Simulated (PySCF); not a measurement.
A PySCF script (with the pyscf-properties extension) for the NMR shieldings of `O[SiH](O)C/C=C/Br`, C3H7BrO2Si, on a GFN2-xTB geometry:

```python
import basis_set_exchange as bse
import numpy as np
from pyscf import gto, dft
from pyscf.prop import nmr

atoms = """
O    -1.433611    0.853798   -1.461812
Si   -1.465807   -0.395327   -0.423715
O    -1.993029    0.007266    1.060404
C     0.284433   -1.083541   -0.068387
C     1.170565    0.006234    0.404124
C     2.074039    0.594417   -0.361583
Br    3.135772    2.052995    0.239341
H    -0.809025    1.571327   -1.387627
H    -2.336300   -1.328016   -1.115271
H    -2.825659    0.451913    1.195240
H     0.684717   -1.534836   -0.974970
H     0.216829   -1.854600    0.695310
H     1.007967    0.349414    1.416350
H     2.288431    0.308484   -1.378956
"""
names = dict.fromkeys(["O", "Si", "C", "Br", "H"], "pcSseg-1")
basis = {el: gto.basis.parse(bse.get_basis(n, elements=[el], fmt="nwchem")) for el, n in names.items()}
mol = gto.M(atom=atoms, basis=basis, charge=0, verbose=0)
mf = dft.RKS(mol, xc="PBE0")
mf.grids.level = 2
mf.grids.alignment = dft.numint.BLKSIZE   # the property module wants whole blocks of grid points
mf.conv_tol = 1e-9
mf.kernel()

calc = nmr.RKS(mf)   # GIAO
C = mf.mo_coeff
Co = C[:, mf.mo_occ > 0]
resp = mf.gen_response(singlet=True, hermi=2)
def vind(x):   # induced exchange potential for any number of trial vectors
    d = np.einsum("pi,xij,qj->xpq", C, 2 * x.reshape(-1, C.shape[1], Co.shape[1]), Co, optimize=True)
    return np.einsum("xpq,pi,qj->xij", resp(d - d.transpose(0, 2, 1)), C, Co, optimize=True).ravel()
mo1, _ = nmr.rhf.solve_mo1(calc, with_cphf=vind)
sigma = calc.kernel(mo1)
for i, s in enumerate(sigma):   # ppm
    w = np.linalg.eigvalsh((s + s.T) / 2)
    print("%2d %-2s iso %8.1f  s11 %8.1f  s22 %8.1f  s33 %8.1f" % (i, mol.atom_pure_symbol(i), w.mean(), *w))
```

Task: Give the expected output.

Result: 
```
 0 O  iso    282.4  s11    237.7  s22    284.8  s33    324.7
 1 Si iso    380.4  s11    357.4  s22    390.3  s33    393.5
 2 O  iso    275.3  s11    239.0  s22    285.1  s33    301.9
 3 C  iso    160.1  s11    142.0  s22    162.9  s33    175.4
 4 C  iso     44.0  s11    -69.8  s22     54.8  s33    147.0
 5 C  iso     63.3  s11    -29.7  s22     99.2  s33    120.4
 6 Br iso   2105.2  s11   1585.1  s22   1817.2  s33   2913.1
 7 H  iso     28.9  s11     20.3  s22     25.4  s33     40.9
 8 H  iso     27.0  s11     23.4  s22     24.3  s33     33.4
 9 H  iso     29.5  s11     22.0  s22     23.5  s33     43.0
10 H  iso     30.2  s11     26.3  s22     29.6  s33     34.7
11 H  iso     29.8  s11     26.3  s22     27.7  s33     35.5
12 H  iso     25.2  s11     21.5  s22     23.5  s33     30.6
13 H  iso     25.8  s11     20.9  s22     26.4  s33     30.2
```

These numbers come from an equivalent density-fitted implementation of the same equations, which agrees with the script to about 0.01 ppm for H and up to a few tenths of a ppm for heavy atoms, so last digits may differ.

Relativistic effects, spin–orbit coupling among them, are left out; they matter for Br and for the light atoms bonded to it.

Size and cost of the density-fitted run: 185 basis functions, 49 s wall time on 1 thread of an Arm Neoverse N1, shared host; peak memory 0.97 GiB.
